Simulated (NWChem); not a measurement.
```csv
,SMILES,formula,geometry optimised at
A,[NH2][Mg][OH],MgNH3O,PBE0/def2-SVP
B,O[SiH](O)P,SiPH5O2,B3LYP/6-31G* (spherical d)
C,[Sc]([Cl])([F])[F],ScClF2,PBE0/def2-SVP
D,[Cl][InH2],InH2Cl,PBE0/def2-SVP
```

Problem. Rank by dipole moment, lowest first, as NWChem gives it at B3PW91/def2-SVP; def2 core potentials past Kr. Flexible species stand in one conformer each, which need not be the lowest.

Solution. A (0.42 D), C (0.73 D), D (2.78 D), B (3.06 D)
